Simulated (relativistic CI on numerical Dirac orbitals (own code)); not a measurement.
# Inner-shell lines of In42+

Computed by Dirac-Coulomb-Breit CI, KLI orbitals optimised for each configuration, QED by a radiative potential, valence Slater integrals scaled by 0.9 (own radial code, finite nucleus).

Configuration list: 1s²2s²2p³, 1s2s²2p⁴, 1s2s²2p³3p, 1s²2s2p⁴, 1s2s2p⁵, 1s2s2p⁴3p. Levels of other configurations are missing.

The table holds the strongest lines. The upper levels have an inner-shell vacancy. Auger decay, open to those above the ionisation limit, is not computed, and radiative decays to configurations outside the model are missing too. Absolute energies can be off by a few tenths of a per cent, and at this charge the scaling can make term splittings too narrow, so close lines can change order. LS names give the leading component, which can be well under half, for lower levels too. Brackets number the levels in order of energy.

```csv
λ (Å),Upper,Lower,A (s⁻¹),gA (s⁻¹)
0.511381,1s2s2p⁵ ⁴P°5/2 [21],1s²2s2p⁴ ²D5/2 [10],1.07e+15,6.42e+15
0.510933,1s2s²2p⁴ ⁴P5/2 [14],1s²2s²2p³ ²D°5/2 [3],1.24e+15,7.42e+15
0.510817,1s2s2p⁵ ⁴P°5/2 [21],1s²2s2p⁴ ⁴P3/2 [9],1.49e+15,8.93e+15
0.51078,1s2s2p⁵ ²P°3/2 [27],1s²2s2p⁴ ²S1/2 [13],1.96e+15,7.86e+15
0.510583,1s2s²2p⁴ ⁴P5/2 [14],1s²2s²2p³ ⁴S°3/2 [2],1.65e+15,9.88e+15
0.510565,1s2s²2p⁴ ²D5/2 [18],1s²2s²2p³ ²P°3/2 [8],2.12e+15,1.27e+16
0.510532,1s2s²2p⁴ ²S1/2 [16],1s²2s²2p³ ²P°1/2 [4],2.98e+15,5.97e+15
0.510233,1s2s²2p⁴ ²P3/2 [15],1s²2s²2p³ ²D°5/2 [3],2.50e+15,9.98e+15
0.509456,1s2s2p⁵ ²P°3/2 [24],1s²2s2p⁴ ²D5/2 [10],1.77e+15,7.07e+15
0.506474,1s2s2p⁵ ⁴P°3/2 [22],1s²2s2p⁴ ²S1/2 [6],1.88e+15,7.50e+15
0.506362,1s2s2p⁵ ²P°3/2 [27],1s²2s2p⁴ ²P3/2 [12],1.57e+15,6.26e+15
0.506299,1s2s²2p⁴ ⁴P5/2 [14],1s²2s²2p³ ²P°3/2 [1],1.21e+15,7.27e+15
0.506146,1s2s2p⁵ ⁴P°5/2 [21],1s²2s2p⁴ ⁴P5/2 [5],3.33e+15,2.00e+16
0.506002,1s2s²2p⁴ ²P1/2 [19],1s²2s²2p³ ²P°1/2 [4],2.40e+15,4.80e+15
0.505862,1s2s2p⁵ ²P°1/2 [23],1s²2s2p⁴ ²P3/2 [7],5.81e+15,1.16e+16
0.505828,1s2s2p⁵ ²P°1/2 [23],1s²2s2p⁴ ²S1/2 [6],1.83e+15,3.65e+15
0.505707,1s2s²2p⁴ ²D3/2 [20],1s²2s²2p³ ²P°1/2 [4],2.04e+15,8.15e+15
0.505666,1s2s²2p⁴ ²D5/2 [18],1s²2s²2p³ ²D°5/2 [3],3.20e+15,1.92e+16
0.505612,1s2s²2p⁴ ²P3/2 [15],1s²2s²2p³ ²P°3/2 [1],5.95e+15,2.38e+16
0.505579,1s2s²2p⁴ ⁴P3/2 [17],1s²2s²2p³ ⁴S°3/2 [2],2.82e+15,1.13e+16
0.505559,1s2s2p⁵ ²P°3/2 [27],1s²2s2p⁴ ²D5/2 [10],4.88e+15,1.95e+16
0.505445,1s2s2p⁵ ⁴P°1/2 [26],1s²2s2p⁴ ⁴P3/2 [9],5.70e+15,1.14e+16
0.505421,1s2s2p⁵ ²P°3/2 [24],1s²2s2p⁴ ²P3/2 [7],2.43e+15,9.71e+15
0.505342,1s2s²2p⁴ ²S1/2 [16],1s²2s²2p³ ²P°3/2 [1],3.12e+15,6.25e+15
0.505341,1s2s2p⁵ ⁴P°3/2 [22],1s²2s2p⁴ ⁴P5/2 [5],4.11e+15,1.64e+16
0.505236,1s2s2p⁵ ²P°1/2 [28],1s²2s2p⁴ ²P3/2 [12],3.03e+15,6.07e+15
0.505175,1s2s²2p⁴ ²S1/2 [25],1s²2s²2p³ ²P°3/2 [8],6.73e+15,1.35e+16
0.505143,1s2s²2p⁴ ²D3/2 [20],1s²2s²2p³ ²D°5/2 [3],4.40e+15,1.76e+16
0.505096,1s2s²2p⁴ ²P1/2 [19],1s²2s²2p³ ⁴S°3/2 [2],4.91e+15,9.82e+15
0.437141,1s2s2p⁴3p ⁴P°5/2 [79],1s²2s2p⁴ ⁴P5/2 [5],8.79e+14,5.27e+15
0.436702,1s2s2p⁴3p ⁴D°7/2 [84],1s²2s2p⁴ ⁴P5/2 [5],4.38e+14,3.51e+15
0.436535,1s2s²2p³3p ⁴P5/2 [35],1s²2s²2p³ ²P°3/2 [1],6.23e+14,3.74e+15
0.436177,1s2s²2p³3p ²D5/2 [59],1s²2s²2p³ ²D°5/2 [3],9.38e+14,5.63e+15
0.436021,1s2s²2p³3p ⁴P5/2 [58],1s²2s²2p³ ⁴S°3/2 [2],6.93e+14,4.16e+15
0.435982,1s2s²2p³3p ²F7/2 [62],1s²2s²2p³ ²D°5/2 [3],7.45e+14,5.96e+15
```

Timing: the run behind this needed 0.2 s of wall time on one thread (processor not recorded).
